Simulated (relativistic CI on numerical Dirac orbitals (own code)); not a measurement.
# Line list: Electric-dipole lines, Mc LXX

Method of calculation: Dirac-Coulomb-Breit CI, separate exchange-only KLI orbitals for each configuration, model QED, unscaled Slater integrals (own radial code, finite nucleus).

Configuration list (outside the closed core [Ar] 3d10): 4s²4p⁶4d¹⁰, 4s²4p⁶4d⁹4f, 4s²4p⁵4d¹⁰4f, 4s4p⁶4d¹⁰4f, 4s²4p⁶4d⁹5s, 4s²4p⁶4d⁹5p, 4s²4p⁶4d⁹5d, 4s²4p⁵4d¹⁰5s, 4p⁶4d¹⁰4f², 4p⁶4d⁹4f³, 4p⁵4d¹⁰4f³, 4p⁶4d⁹4f²5s, 4p⁶4d⁹4f²5p, 4p⁶4d⁹4f²5d. Double excitations out of closed p, d and f shells are left out; levels of such configurations are missing from the list, as are those of other unlisted configurations, and high levels can miss mixing partners. These lack a partner that the ground configuration has and come out too high: 4s²4p⁵4d¹⁰5s.

| λ vac (Å) | Lower | Upper | A (s⁻¹) | log gf | S velocity/length |
| --- | --- | --- | --- | --- | --- |
| 6.7545 | 4s²4p⁶4d¹⁰ ¹S0 [1] | 4s²4p⁵4d¹⁰5s ¹P°1 [39] | 7.54e+13 | 0.19 | 0.94 |
| 7.7993 | 4s²4p⁶4d¹⁰ ¹S0 [1] | 4s²4p⁶4d⁹5p ³D°1 [37] | 2.75e+13 | -0.12 | 0.91 |
| 8.8054 | 4s²4p⁶4d⁹4f ³P°2 [17] | 4s²4p⁵4d¹⁰4f ³D3 [54] | 2.98e+13 | 0.38 | 0.97 |
| 8.8230 | 4s²4p⁶4d⁹4f ³H°5 [19] | 4s²4p⁵4d¹⁰4f ³G4 [55] | 5.19e+13 | 0.74 | 0.97 |
| 8.8312 | 4s²4p⁶4d⁹4f ³H°4 [14] | 4s²4p⁵4d¹⁰4f ³G3 [44] | 5.46e+13 | 0.65 | 0.97 |
| 8.8722 | 4s²4p⁶4d⁹4f ³G°4 [21] | 4s²4p⁵4d¹⁰4f ³G4 [55] | 2.40e+13 | 0.41 | 0.98 |
| 8.8792 | 4s²4p⁶4d⁹4f ³F°3 [20] | 4s²4p⁵4d¹⁰4f ³D3 [54] | 3.07e+13 | 0.40 | 0.98 |
| 9.7186 | 4s²4p⁵4d¹⁰4f ³G4 [23] | 4s4p⁶4d¹⁰4f ³F°3 [67] | 4.16e+13 | 0.62 | 0.98 |
| 9.7192 | 4s²4p⁵4d¹⁰4f ³G5 [26] | 4s4p⁶4d¹⁰4f ³F°4 [72] | 3.98e+13 | 0.71 | 0.98 |
| 19.763 | 4s²4p⁶4d¹⁰ ¹S0 [1] | 4s²4p⁶4d⁹4f ¹P°1 [18] | 1.53e+13 | 0.43 | 0.74 |
| 20.398 | 4s²4p⁶4d⁹5p ³F°2 [36] | 4s²4p⁶4d⁹5d ³G3 [62] | 1.04e+13 | 0.66 | 1.02 |
| 20.437 | 4s²4p⁶4d⁹5p ³F°3 [33] | 4s²4p⁶4d⁹5d ³G4 [50] | 1.03e+13 | 0.76 | 1.02 |
| 22.461 | 4s²4p⁶4d⁹4f ³H°5 [4] | 4s²4p⁵4d¹⁰4f ³G4 [23] | 4.75e+12 | 0.51 | 0.91 |
| 22.473 | 4s²4p⁶4d⁹4f ³H°6 [8] | 4s²4p⁵4d¹⁰4f ³G5 [26] | 4.59e+12 | 0.58 | 0.91 |
| 22.479 | 4s²4p⁶4d⁹5s ³D2 [35] | 4s²4p⁶4d⁹5p ³F°3 [49] | 7.69e+12 | 0.61 | 1.01 |
| 22.480 | 4s²4p⁶4d⁹5s ³D3 [30] | 4s²4p⁶4d⁹5p ³F°4 [40] | 7.71e+12 | 0.72 | 1.01 |
| 22.502 | 4s²4p⁶4d⁹4f ³G°5 [11] | 4s²4p⁵4d¹⁰4f ³F4 [28] | 3.43e+12 | 0.37 | 0.91 |
| 22.543 | 4s²4p⁶4d⁹4f ³G°4 [7] | 4s²4p⁵4d¹⁰4f ³F3 [25] | 3.75e+12 | 0.30 | 0.91 |
| 25.283 | 4s²4p⁶4d¹⁰ ¹S0 [1] | 4s²4p⁶4d⁹4f ³D°1 [13] | 2.53e+12 | -0.14 | 0.69 |
| 49.707 | 4s²4p⁶4d⁹5p ³F°4 [40] | 4s²4p⁶4d⁹5d ³G5 [57] | 1.10e+12 | 0.65 | 1.00 |

Terms are leading LS components. Brackets give the number of a level in order of energy, since labels repeat. The list gives strong lines, with weight on those to low levels, among the lowest 200 of 2548 levels, so that lines to higher ones, which can be the strongest, are missing. Levels whose partners in the same complex of configurations lie outside the list can be far off, and so can their lines. Rates are taken at the computed energies, electric ones in the length gauge. A velocity-to-length ratio far from 1 marks an uncertain rate.

At this charge energies of transitions that change n are usually good to better than 1 %, and those within a shell (Δn = 0) to a few per cent.

LS names give the leading component of a level, which can be under half, so a name can repeat, a term be missing and a line seem to break the LS rules.

Cost: the calculation behind this took 1.4 s of wall time on one thread of Intel Xeon 6975P-C (Granite Rapids). The host was shared with other jobs.
